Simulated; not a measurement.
Species: neutral roentgenium. Configuration: [Rn] 5f13 6d10 7s1 7p1 (a chosen configuration; the ground configuration is not known). Method: scalar-relativistic Kohn-Sham, r2SCAN, spin-unpolarised, spherical densities, finite nucleus; meta-GGA in the generalised Kohn-Sham scheme; Fermi nuclear charge, rms radius 6.05 fm (estimated from 0.836 A^(1/3) + 0.57 fm); computed with a radial shooting solver on a logarithmic mesh with Libxc functionals.

Radial electron density D(r) = 4 pi r^2 rho(r):

r (bohr),D(r) (e/bohr)
0.001028,66.22
0.001438,90.08
0.001997,117.0
0.002794,144.8
0.003879,166.3
0.005385,174.8
0.007535,166.1
0.01046,149.8
0.01452,150.0
0.02032,186.5
0.02821,228.4
0.03916,218.0
0.05479,183.4
0.07606,214.7
0.1064,218.2
0.1478,157.7
0.2051,178.1
0.287,129.4
0.3984,71.65
0.5531,71.17
0.774,40.83
1.074,23.14
1.492,12.83
2.087,5.262
2.897,1.683
4.054,0.4445
5.628,0.1395
7.813,0.03652
10.93,0.004335
15.18,0.0001895

D(r) has 5 maxima, at r = 0.00538, 0.0315, 0.0914, 0.217, 0.494 bohr, and minima at 0.0124, 0.0561, 0.156, 0.411 bohr, inside which lie 1.77, 10.53, 30.21, 62.72 electrons.

Cost: the run behind this needed 0.18 s on one thread (processor not recorded).
